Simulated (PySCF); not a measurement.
## Th(NH)2 at several levels of theory

Computed with PySCF 2.14.0 (density fitting, no spin-orbit coupling) at the geometry relaxed with B3LYP:

```xyz
5
Th(NH)2 (singlet)
Th    1.0249    0.0732    0.0000
N    -0.0644   -0.0046    1.6768
H    -0.8282   -0.0591    2.3519
N    -0.0644   -0.0046   -1.6768
H    -0.8282   -0.0591   -2.3519
```

| level | basis | state | HOMO (eV) | gap (eV) | charge on Th1 (e) | population of f-type functions on Th1 (core shells left out) | dipole about the centre of mass (D) | largest force component (eV/Å) |
| --- | --- | --- | --- | --- | --- | --- | --- | --- |
| B3LYP | Th Stuttgart RSC 1997 with ECP60, N def2-SVP, H def2-SVP | singlet | -5.62 | 3.32 | 0.74 | 0.86 | 4.85 | 0.01 |
| PBE | the same | singlet | -4.69 | 2.07 | 0.65 | 0.93 | 4.38 | 0.39 |
| BLYP | the same | singlet | -4.55 | 1.89 | 0.60 | 0.92 | 4.39 | 0.54 |
| TPSS | the same | singlet | -4.69 | 2.30 | 0.72 | 0.90 | 4.56 | 0.25 |
| HF | the same | singlet | -8.48 | 8.23 | 1.21 | 0.69 | 6.29 | 0.73 |
| B3LYP | Th Stuttgart RSC 1997 with ECP60, N def2-TZVP, H def2-TZVP | singlet | -5.62 | 3.30 | 1.27 | 0.75 | 4.96 | 0.21 |

Charges are Mulliken's, which hang on the basis. The relaxation used the grid (50, 194), these runs (75, 302) or, all-electron (x2c bases, spin-free X2C Hamiltonian), (99, 590).

What does B3LYP with Th cc-pVDZ-X2C, N x2c-SVPall, H x2c-SVPall give here?

state singlet, HOMO (eV) -5.54, gap (eV) 3.25, charge on Th1 (e) 0.53, population of f-type functions on Th1 (core shells left out) 0.89, dipole about the centre of mass (D) 4.77, largest force component (eV/Å) 0.16. Time: 57 s on 2 threads of Arm Neoverse V1, with other jobs on the host, from free ions and atoms.

In the first row's basis the gap widens with exact exchange: 1.9 to 2.3 eV for BLYP, PBE, TPSS (none); 3.3 eV for B3LYP (a fixed share); 8.2 eV for Hartree–Fock (rising or full at long range).
